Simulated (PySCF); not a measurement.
# Ions at one geometry of AcOCl

PySCF 2.14.0, RKS PBE0, Ac Stuttgart RSC 1997 with ECP60, O def2-SVP, Cl def2-SVP; non-relativistic Hamiltonian with scalar-relativistic core potentials where named; density fitting; no spin-orbit coupling; singlets restricted, open shells unrestricted. The geometry is relaxed for charge 0, singlet, vacuum:

```xyz
3

Ac    0.2100    0.0000   -0.3776
O     1.8184    0.0000    0.7269
Cl   -2.1395    0.0000    1.0060
```

Energies count from the relaxed state; an electron taken off or put on is at rest in vacuum. Charges and spins are Mulliken's.

| state | energy (eV) | spin squared | charge on Ac1 (e) | spin on Ac1 (e) | dipole about the centre of mass (D) |
| --- | --- | --- | --- | --- | --- |
| charge 0, singlet, vacuum | 0.00 | 0.00 | 0.78 | 0.00 | 8.03 |
| charge +1, doublet, vacuum | 8.60 | 0.76 | 1.39 | 0.08 | 6.19 |

Problem. What does the state charge -1, doublet, vacuum give?

Solution. energy (eV) -1.13, spin squared 0.75, charge on Ac1 (e) -0.12, spin on Ac1 (e) 1.02, dipole about the centre of mass (D) 1.51.

With an electron taken off (doublet) the charges change, summed by element, by Ac +0.60 e, O +0.23 e, Cl +0.17 e. The vertical ionisation energy is 8.60 eV, against −ε(HOMO) = 6.60 eV of the relaxed state. The level lies 2.0 eV too high, as is usual for semilocal functionals and global hybrids, which keep a self-interaction error.

With an electron put on (doublet) the charges change, summed by element, by Ac -0.90 e, O -0.04 e, Cl -0.05 e. The vertical electron affinity is 1.13 eV, against −ε(LUMO) = 2.32 eV of the relaxed state. The basis has no diffuse functions, which an added electron needs. The added electron's level lies above zero.

Open shells may have lower solutions than those found.

Cost: 4 timed runs behind this (inputs of 3 atoms) took 2 to 24 s of wall time each, on 2 threads of AMD EPYC 9R45 (Zen 5). The hosts were shared, so the times are rough.
